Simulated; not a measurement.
All-electron atom: Nd2+ in [Kr] 4d10 4f4.25 5s2 5p5.75 (fractional occupations, a model configuration). Method: scalar-relativistic Kohn-Sham, OLYP, spin-polarised, spherical densities, point nucleus; open shells are filled with parallel spins first (spin-orbit coupling, left out, can overturn this in heavy ions); computed with a radial shooting solver on a logarithmic mesh with Libxc functionals.

Unscreened Slater integrals over Kohn-Sham orbitals (cm^-1). They are taken over the spin-up orbitals. Empty in this configuration: 6s.

\begin{tabular}{lr}
integral & value \\ \hline
F0(4f,4f) & 192710 \\
F2(4f,4f) & 87852 \\
F4(4f,4f) & 54406 \\
F6(4f,4f) & 38943 \\
F0(4f,5p) & 135060 \\
F2(4f,5p) & 50592 \\
G2(4f,5p) & 30629 \\
G4(4f,5p) & 22808 \\
F0(4f,5s) & 150560 \\
G3(4f,5s) & 33442 \\
F0(4f,4d) & 227090 \\
F2(4f,4d) & 104850 \\
F4(4f,4d) & 66081 \\
G1(4f,4d) & 123240 \\
G3(4f,4d) & 76420 \\
G5(4f,4d) & 53768 \\
F0(4f,6s) & 67528 \\
G3(4f,6s) & 3407.7 \\
F0(5p,5p) & 116280 \\
F2(5p,5p) & 62767 \\
F0(5p,5s) & 124320 \\
G1(5p,5s) & 83210 \\
F0(5p,4d) & 145560 \\
F2(5p,4d) & 40795 \\
G1(5p,4d) & 11495 \\
G3(5p,4d) & 11147 \\
F0(5p,6s) & 64665 \\
G1(5p,6s) & 5323.4 \\
F0(5s,5s) & 134810 \\
F0(5s,4d) & 165040 \\
G2(5s,4d) & 17879 \\
F0(5s,6s) & 65755 \\
G0(5s,6s) & 2955.4 \\
F0(4d,4d) & 279430 \\
F2(4d,4d) & 142070 \\
F4(4d,4d) & 94948 \\
F0(4d,6s) & 69237 \\
G2(4d,6s) & 1909.9 \\
F0(6s,6s) & 52869 \\
\end{tabular}

Derived for the open shells (J is the average intra-shell exchange parameter used in DFT+U). 4f: F4/F2 = 0.619, F6/F2 = 0.443, J = (286 F2 + 195 F4 + 250 F6)/6435 = 7066 cm^-1. 5p: J = F2/5 = 12550 cm^-1.

Cost: the calculation behind this took 0.32 s of wall time on one thread (processor not recorded).
